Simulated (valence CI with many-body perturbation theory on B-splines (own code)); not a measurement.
Level structure of Ds⁹⁶⁺

Level of theory: relativistic CI+MBPT: four valence electrons over a frozen Dirac-Fock core [Ne], a basis of 11 s, 11 p, 9 d, 7 f, 5 g, 2 h, 1 i functions for each j, with the one-electron correlation potential Σ1, the two-electron term Σ2, the three-electron term Σ3, Breit, model QED; selected CI, second order for the rest (own B-spline code, finite nucleus).

The last digits are not significant, and no measured levels were compared; by estimate large intervals hold to a few tenths of a per cent, small ones and those within an open d or f shell to about a per cent.

Levels 1 to 45 of 78, with energies above the lowest level, (3s^2 3p1/2^2) J=0. "Leading %" is the weight of the configuration and term that name the level; weights of strongly mixed levels are sums over their largest components and can fall short. In the jj column 3d3/2^4 stands for four electrons in 3d with j = 3/2. Lifetimes count E1, E2, E3, M1 and M2 decay at the calculated energies, and are blank where another channel may lead or the interval is too uncertain; long ones can be off by a factor of two.

```tsv
No.	Configuration	Term	J	E (eV)	Leading %	g	Second component	Lifetime	Leading jj
1	3s²3p²	³P	0	0.0	67		33 % 3s²3p² ¹S		3s^2 3p1/2^2 (100 %)
2	3s²3p²	³P	1	2688.9	100	1.472		9.72 ps	3s^2 3p1/2 3p3/2 (100 %)
3	3s²3p²	¹D	2	2701.6	66	1.131	34 % 3s²3p² ³P	76.3 ps	3s^2 3p1/2 3p3/2 (100 %)
4	3s3p³	³P°	2	3014.5	48	1.451	23 % 3s3p³ ⁵S°	12.5 ps	3s 3p1/2^2 3p3/2 (96 %)
5	3s3p³	¹P°	1	3048.5	22	1.023	20 % 3s3p³ ³D°	54.6 fs	3s 3p1/2^2 3p3/2 (69 %)
6	3s²3p3d	³F°	2	3053.3	73	0.749	19 % 3s²3p3d ¹D°	30.4 ps	3s^2 3p1/2 3d3/2 (97 %)
7	3s²3p3d	³D°	1	3146.1	35	0.907	22 % 3s²3p3d ¹P°	3.73 fs	3s^2 3p1/2 3d3/2 (69 %)
8	3s3p²3d	³D	1	3388.1	49	0.460	33 % 3s3p²3d ⁵F	6.72 ps	3s 3p1/2^2 3d3/2 (100 %)
9	3s3p²3d	³D	2	3401.7	30	1.074	16 % 3s3p²3d ³F	5.61 ps	3s 3p1/2^2 3d3/2 (100 %)
10	3s²3p3d	³P°	2	3589.7	48	1.262	35 % 3s²3p3d ³D°	318 fs	3s^2 3p1/2 3d5/2 (100 %)
11	3s²3p3d	³F°	3	3594.5	46	1.078	32 % 3s²3p3d ¹F°	374 fs	3s^2 3p1/2 3d5/2 (100 %)
12	3s3p²3d	³D	3	3916.6	40	1.306	16 % 3s3p²3d ⁵D	369 fs	3s 3p1/2^2 3d5/2 (100 %)
13	3s3p²3d	³D	2	3942.5	27	1.030	23 % 3s3p²3d ³F	344 fs	3s 3p1/2^2 3d5/2 (100 %)
14	3s²3p²	³P	2	5407.9	66	1.299	33 % 3s²3p² ¹D	2.39 ps	3s^2 3p3/2^2 (99 %)
15	3s²3p²	¹S	0	5441.6	66		32 % 3s²3p² ³P	2.93 ps	3s^2 3p3/2^2 (99 %)
16	3s3p³	³D°	2	5682.5	50	1.488	43 % 3s3p³ ⁵S°	41.1 fs	3s 3p1/2 3p3/2^2 (94 %)
17	3s3p³	³D°	3	5715.8	95	1.286		59.5 fs	3s 3p1/2 3p3/2^2 (95 %)
18	3s3p³	³P°	0	5727.1	76		23 % 3s²3p3d ³P°	42.8 fs	3s 3p1/2 3p3/2^2 (76 %)
19	3s3p³	¹D°	2	5747.0	45	1.104	20 % 3s²3p3d ³D°	19.7 fs	3s 3p1/2 3p3/2^2 (59 %)
20	3s3p³	³P°	1	5753.1	22	1.214	19 % 3s²3p3d ³P°	30.3 fs	3s 3p1/2 3p3/2^2 (66 %)
21	3s3p³	³P°	1	5780.3	36	1.298	25 % 3s3p³ ³S°	5.85 fs	3s 3p1/2 3p3/2^2 (99 %)
22	3s²3p3d	³F°	3	5809.2	49	1.049	38 % 3s²3p3d ¹F°	8.76 fs	3s^2 3p3/2 3d3/2 (95 %)
23	3s²3p3d	³P°	0	5831.1	76		24 % 3s3p³ ³P°	5.34 fs	3s^2 3p3/2 3d3/2 (76 %)
24	3s²3p3d	³P°	1	5831.6	35	1.125	26 % 3s²3p3d ³D°	4.05 fs	3s^2 3p3/2 3d3/2 (66 %)
25	3s3p³	¹D°	2	5834.6	32	1.034	29 % 3s²3p3d ³D°	3.38 fs	3s^2 3p3/2 3d3/2 (53 %)
26	3s3p²3d	⁵F	2	6029.6	36	1.062	16 % 3s3p²3d ³F	222 fs	3s 3p1/2 3p3/2 3d3/2 (89 %)
27	3s3p²3d	⁵D	0	6037.7	77		14 % 3s3p²3d ³P	1.08 ps	3s 3p1/2 3p3/2 3d3/2 (97 %)
28	3s3p²3d	⁵D	1	6040.7	47	1.067	24 % 3s3p²3d ⁵F	286 fs	3s 3p1/2 3p3/2 3d3/2 (100 %)
29	3s3p²3d	⁵F	3	6050.3	38	1.086	36 % 3s3p²3d ³F	244 fs	3s 3p1/2 3p3/2 3d3/2 (100 %)
30	3s3p²3d	³G	4	6079.3	34	1.106	23 % 3s3p²3d ¹G	3.26 ps	3s 3p1/2 3p3/2 3d3/2 (99 %)
31	3p⁴	³P	2	6083.3	32	1.249	16 % 3p⁴ ¹D	29.1 fs	3s 3p1/2 3p3/2 3d3/2 (50 %)
32	3s3p²3d	³F	2	6099.4	48	0.896	12 % 3s²3d² ³F	18.5 fs	3s 3p1/2 3p3/2 3d3/2 (82 %)
33	3p⁴	¹S	0	6110.3	35		18 % 3p⁴ ³P	25.8 fs	3p1/2^2 3p3/2^2 (53 %)
34	3s3p²3d	¹F	3	6117.6	27	1.053	23 % 3s3p²3d ³G	7.49 fs	3s 3p1/2 3p3/2 3d3/2 (100 %)
35	3s3p²3d	³D	1	6127.5	26	1.103	14 % 3s3p²3d ³P	6.91 fs	3s 3p1/2 3p3/2 3d3/2 (100 %)
36	3s3p²3d	³F	3	6130.2	26	1.083	23 % 3s3p²3d ³G	7.44 fs	3s 3p1/2 3p3/2 3d3/2 (100 %)
37	3s3p²3d	³D	1	6132.4	36	1.249	22 % 3s3p²3d ⁵P	7.18 fs	3s 3p1/2 3p3/2 3d3/2 (100 %)
38	3s3p²3d	³D	2	6142.2	16	1.208	12 % 3p⁴ ³P	4.92 fs	3s 3p1/2 3p3/2 3d3/2 (81 %)
39	3s²3d²	³F	2	6175.3	22	0.984	19 % 3s3p²3d ³F	3.68 fs	3s 3p1/2 3p3/2 3d3/2 (48 %)
40	3s3p²3d	³D	1	6183.9	34	0.995	28 % 3s3p²3d ¹P	3.57 fs	3s 3p1/2 3p3/2 3d3/2 (100 %)
41	3s²3d²	³P	0	6190.3	24		24 % 3p⁴ ¹S	4.51 fs	3s^2 3d3/2^2 (38 %)
42	3s²3d²	³F	2	6240.9	32	0.889	16 % 3s3p²3d ³F	2.46 fs	3s 3p1/2 3p3/2 3d3/2 (48 %)
43	3s²3p3d	³F°	4	6271.1	99	1.219		5.95 ps	3s^2 3p3/2 3d5/2 (99 %)
44	3s²3d²	³P	0	6283.1	34		32 % 3s3p²3d ³P	2.26 fs	3s^2 3d3/2^2 (54 %)
45	3s²3p3d	¹D°	2	6289.6	45	1.188	42 % 3s²3p3d ³P°	418 fs	3s^2 3p3/2 3d5/2 (99 %)
```

The ionisation energy to 3s²3p ²P°1/2 of the next ion comes out as 18379 eV (NIST: 18400 ± 400 eV (theoretical)). All 78 levels together are meant to be complete up to 6852.5 eV.

Time and hardware: the run behind this took 5 min of wall time on one thread of AMD EPYC 7R43 (Zen 3). The host was shared with other jobs.
